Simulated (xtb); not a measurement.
xtb input:

```bash
xtb mol.xyz --gfn 2 --sp --chrg -1 --uhf 0
```
mol.xyz:
```
3

Ta     0.11608780    -0.09413614     0.11378405
O      0.50721003     0.63472421    -1.40720343
O     -1.56651118     0.22426804     0.36892397
```

**Question.** Which total energy does the run end on?

**Answer.** -10.26128 Eh (GFN2-xTB).

This state (charge -1, singlet) is run at the relaxed geometry of the species with charge 0 and multiplicity 2.
